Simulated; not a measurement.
Results of a calculation; reference values are marked as such.
Es+, 98 electrons, occupied as [Rn] 5f11 7s1. Level of theory: Dirac Kohn-Sham, PBE, spin-unpolarised, spherical densities, finite nucleus; open shells are shared between the two j in proportion to 2j + 1; Fermi nuclear charge, rms radius 5.85 fm (estimated from 0.836 A^(1/3) + 0.57 fm) (a radial shooting solver on a logarithmic mesh with Libxc functionals).

X-ray form factor f0, the Fourier transform of the density (f0(0) = 98):

sin(theta)/lambda (1/angstrom)  f0 (electrons)
0.05                                    96.787
0.1                                     93.599
0.15                                    89.296
0.2                                     84.525
0.25                                    79.673
0.3                                     74.986
0.4                                     66.611
0.5                                     59.727
0.6                                     54.079
0.8                                     45.328
1                                       38.814
1.25                                    32.568
1.5                                     27.542
2                                       20.034

Timing: the calculation behind this took 0.19 s of wall time on one thread (processor not recorded).
